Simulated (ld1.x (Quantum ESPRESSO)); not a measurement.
## How hard is this praseodymium TM semilocal potential?

Pr (Z = 59), norm-conserving Troullier–Martins (semilocal form), made with ld1.x (Quantum ESPRESSO) 7.5 (PBE, scalar-relativistic). Core [Kr] 4d10, reference 4f3 5s2 5p6 5d0 6s1 6p0 (charge +1). Waves: 5s (bound): rc 1.85 bohr; 5d (bound, empty): rc 3.75 bohr; 4f (bound): rc 1.50 bohr; 5p (bound): rc 1.65 bohr. Local part: the p channel. Core correction: none.

Occupied shells without a wave of their own: 6s. They enter only through the test configuration that unscreens the potential.

The pseudo-atom Hamiltonian at the reference potential is diagonalised in spherical Bessel functions j_l(qr) that vanish at 20 bohr, with q² up to the cutoff. All-electron valence levels (Ry): 5s -3.2989, 6s -0.5939, 5d -0.5398, 4f -0.5166, 5p -2.0079, 6p -0.3821.

Question: How do the lowest levels (Ry) of each channel move with the cutoff, and are there ghosts?

Answer:

| cutoff (Ry) | s #1 | s #2 | d #1 | f #1 | p #1 | p #2 | p #3 | Σ f·Δε (mRy) |
| --- | --- | --- | --- | --- | --- | --- | --- | --- |
| 8 | -3.0619 | -0.5725 | -0.5282 | -0.1185 | -1.9298 | -0.3739 | -0.1261 | 2172.2 |
| 15 | -3.2540 | -0.5977 | -0.5397 | -0.1187 | -1.9551 | -0.3767 | -0.1271 | 1609.7 |
| 30 | -3.2858 | -0.6055 | -0.5398 | -0.1189 | -2.0053 | -0.3826 | -0.1290 | 1236.8 |
| 45 | -3.2977 | -0.6068 | -0.5398 | -0.1192 | -2.0063 | -0.3828 | -0.1291 | 1204.7 |
| 70 | -3.2987 | -0.6070 | -0.5398 | -0.1217 | -2.0078 | -0.3829 | -0.1291 | 1186.3 |
| 100 | -3.2989 | -0.6070 | -0.5398 | -0.3946 | -2.0079 | -0.3829 | -0.1291 | 366.7 |
| 160 | -3.2989 | -0.6070 | -0.5398 | -0.5159 | -2.0079 | -0.3829 | -0.1291 | 2.6 |
| 230 | -3.2989 | -0.6070 | -0.5398 | -0.5166 | -2.0079 | -0.3829 | -0.1291 | 0.4 |
| 400 | -3.2989 | -0.6070 | -0.5398 | -0.5168 | -2.0079 | -0.3829 | -0.1291 | 0.0 |

Result: no extra level below or beside the all-electron valence levels (s, d, f, p tested); the semilocal form is local in each channel, so this says nothing of the separable form that plane-wave codes build from it; 10 mRy is reached at 160 Ry and 1 mRy at 180 Ry.

1 of 7 tests not solved or not reliable.

Run time: the run behind this needed 6.6 s (wall time) on one thread (processor not recorded).
